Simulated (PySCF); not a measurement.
Isomers of C5H9NSi. Computed with PBE0-D3(BJ)/def2-SVP geometry optimisation, gas phase (PySCF). One conformer each; no zero-point energy, no entropy. No frequencies were run at this level. Point groups hold within 0.08 Å.

Task: Rank from lowest to highest electronic energy at this level (kcal/mol).
A. `[CH:1]#[C:2][Si@H:3]([NH2:4])[CH2:5][CH:6]=[CH2:7]` with C2–Si3–N4–H 57° and -162°, C2–Si3–C5–C6 175°, Si3–C5–C6–C7 -101°
B. `Cc1ccn([SiH3])c1`
C. `[CH:1]#[C:2][C@@H:3]1[CH2:4][C@@H:5]1[SiH2:6][NH2:7]` with C4–C5–Si6–N7 -137°, C5–Si6–N7–H -163° and 60°
D. `[N:1]#[C:2][SiH:3]1[CH2:4][CH2:5][CH2:6][CH2:7]1` with C2–Si3–C4–C5 126°, Si3–C4–C5–C6 -35°, C4–C5–C6–C7 50°, C5–C6–C7–Si3 -38°
E. `[CH:1]#[C:2][C@@H:3]1[CH2:4][CH2:5][Si@@H:6]1[NH2:7]` with C5–Si6–N7–H -56° and 157°, C2–C3–C4–C5 -86°, C3–C4–C5–Si6 -24°, C4–C5–Si6–N7 139°, C2–C3–Si6–C5 95°
F. `[CH:1]#[C:2][C@H:3]1[CH2:4][NH:5][SiH2:6][CH2:7]1` with C2–C3–C4–N5 169°, C3–C4–N5–Si6 -29°, C4–N5–Si6–C7 7°, N5–Si6–C7–C3 18°
G. `[CH:1]#[C:2][C@H:3]1[CH2:4][CH2:5][SiH2:6][NH:7]1` with C2–C3–C4–C5 79°, C3–C4–C5–Si6 36°, C4–C5–Si6–N7 -16°, C5–Si6–N7–C3 -10°
H. `[CH2:1]=[N:2][SiH:3]1[CH2:4][CH:5]=[CH:6][CH2:7]1` with C1–N2–Si3–C4 -128°
I. `[H]/[N:1]=[CH:2]\[C@H:3]1[CH:4]=[CH:5][CH2:6][SiH2:7]1` with N1–C2–C3–C4 -17°, C2–C3–C4–C5 110°, C4–C5–C6–Si7 8°, C5–C6–Si7–C3 -12°, C2–C3–Si7–C6 -109°
J. `[N:1]#[C:2][C@@H:3]1[CH2:4][CH2:5][CH2:6][SiH2:7]1` with C2–C3–C4–C5 -165°, C3–C4–C5–C6 52°, C4–C5–C6–Si7 -37°, C5–C6–Si7–C3 11°

Result: B (0.0), D (1.1), J (9.7), H (17.0), I (26.4), G (39.1), F (39.5), E (39.9), A (42.1), C (52.8).

As drawn, the lowest has an aromatic ring, which the highest lacks; the highest has a three-membered ring, a C≡C bond and an N–H bond, which the lowest lacks. Neighbours under 2.5 kcal/mol apart (Cc1ccn([SiH3])c1 and N#C[SiH]1CCCC1; C#C[C@H]1CC[SiH2]N1 and C#C[C@H]1CN[SiH2]C1; C#C[C@H]1CN[SiH2]C1 and C#C[C@@H]1CC[Si@@H]1N; C#C[C@@H]1CC[Si@@H]1N and C#C[Si@H](N)CC=C) can change places with a better method, another conformer or zero-point energy.

| SMILES | E (Eh) | E rel (kcal/mol) | dipole (D) | point group | A, B, C (MHz) |
| --- | --- | --- | --- | --- | --- |
| Cc1ccn([SiH3])c1 | -539.51909 | 0.0 | 1.06 | – | 6076, 1305, 1096 |
| N#C[SiH]1CCCC1 | -539.51738 | 1.1 | 4.09 | C1 | 4017, 1462, 1327 |
| N#C[C@@H]1CCC[SiH2]1 | -539.50362 | 9.7 | 4.70 | C1 | 3944, 1608, 1237 |
| C=N[SiH]1CC=CC1 | -539.49193 | 17.0 | 1.01 | Cs | 4959, 1477, 1271 |
| [H]/N=C\[C@H]1C=CC[SiH2]1 | -539.47695 | 26.4 | 2.73 | C1 | 3340, 1911, 1512 |
| C#C[C@H]1CC[SiH2]N1 | -539.45673 | 39.1 | 0.47 | C1 | 3672, 1686, 1528 |
| C#C[C@H]1CN[SiH2]C1 | -539.45613 | 39.5 | 0.78 | C1 | 5389, 1376, 1154 |
| C#C[C@@H]1CC[Si@@H]1N | -539.45547 | 39.9 | 1.07 | C1 | 2739, 2116, 1448 |
| C#C[Si@H](N)CC=C | -539.45194 | 42.1 | 0.68 | C1 | 4647, 1139, 1009 |
| C#C[C@@H]1C[C@@H]1[SiH2]N | -539.43488 | 52.8 | 0.49 | C1 | 2753, 1906, 1297 |

Task: How do the relative energies change in single points at PBE0/pcSseg-1 (no added dispersion term) on the same geometries?

Result: 
```json
{"SMILES": "Cc1ccn([SiH3])c1", "PBE0-D3(BJ)/def2-SVP (kcal/mol)": "0.0", "PBE0/pcSseg-1 (kcal/mol)": "2.8", "shift": "+2.8"}
{"SMILES": "N#C[SiH]1CCCC1", "PBE0-D3(BJ)/def2-SVP (kcal/mol)": "1.1", "PBE0/pcSseg-1 (kcal/mol)": "0.0", "shift": "-1.1"}
{"SMILES": "N#C[C@@H]1CCC[SiH2]1", "PBE0-D3(BJ)/def2-SVP (kcal/mol)": "9.7", "PBE0/pcSseg-1 (kcal/mol)": "9.9", "shift": "+0.2"}
{"SMILES": "C=N[SiH]1CC=CC1", "PBE0-D3(BJ)/def2-SVP (kcal/mol)": "17.0", "PBE0/pcSseg-1 (kcal/mol)": "17.6", "shift": "+0.6"}
{"SMILES": "[H]/N=C\\[C@H]1C=CC[SiH2]1", "PBE0-D3(BJ)/def2-SVP (kcal/mol)": "26.4", "PBE0/pcSseg-1 (kcal/mol)": "27.8", "shift": "+1.4"}
{"SMILES": "C#C[C@H]1CC[SiH2]N1", "PBE0-D3(BJ)/def2-SVP (kcal/mol)": "39.1", "PBE0/pcSseg-1 (kcal/mol)": "39.7", "shift": "+0.6"}
{"SMILES": "C#C[C@H]1CN[SiH2]C1", "PBE0-D3(BJ)/def2-SVP (kcal/mol)": "39.5", "PBE0/pcSseg-1 (kcal/mol)": "39.8", "shift": "+0.3"}
{"SMILES": "C#C[C@@H]1CC[Si@@H]1N", "PBE0-D3(BJ)/def2-SVP (kcal/mol)": "39.9", "PBE0/pcSseg-1 (kcal/mol)": "39.3", "shift": "-0.6"}
{"SMILES": "C#C[Si@H](N)CC=C", "PBE0-D3(BJ)/def2-SVP (kcal/mol)": "42.1", "PBE0/pcSseg-1 (kcal/mol)": "38.5", "shift": "-3.6"}
{"SMILES": "C#C[C@@H]1C[C@@H]1[SiH2]N", "PBE0-D3(BJ)/def2-SVP (kcal/mol)": "52.8", "PBE0/pcSseg-1 (kcal/mol)": "52.3", "shift": "-0.5"}
```

Each column counts from its own lowest isomer. N#C[SiH]1CCCC1 becomes the lowest; the largest shift is 3.6 kcal/mol.

Task: As an exercise, what shares would exp(−E/RT) give at 500 K from these electronic energies alone (no entropy, no degeneracies)?

Result: RT = 0.994 kcal/mol: Cc1ccn([SiH3])c1 74.6 %, N#C[SiH]1CCCC1 25.4 %, N#C[C@@H]1CCC[SiH2]1 under 0.1 %, C=N[SiH]1CC=CC1 under 0.1 %, [H]/N=C\[C@H]1C=CC[SiH2]1 under 0.1 %, C#C[C@H]1CC[SiH2]N1 under 0.1 %, C#C[C@H]1CN[SiH2]C1 under 0.1 %, C#C[C@@H]1CC[Si@@H]1N under 0.1 %, C#C[Si@H](N)CC=C under 0.1 %, C#C[C@@H]1C[C@@H]1[SiH2]N under 0.1 %.

Wall-clock times with 16 atoms in the input: PBE0/pcSseg-1 NMR shielding (10 runs), 22 to 58 s each; PBE0-D3(BJ)/def2-SVP geometry optimisation (10 runs), 84 s to 5.5 min each. They ran on one thread of various Arm Neoverse and Intel Xeon processors. This isn't a like-for-like benchmark. The hosts were shared with other jobs, which can slow a run.
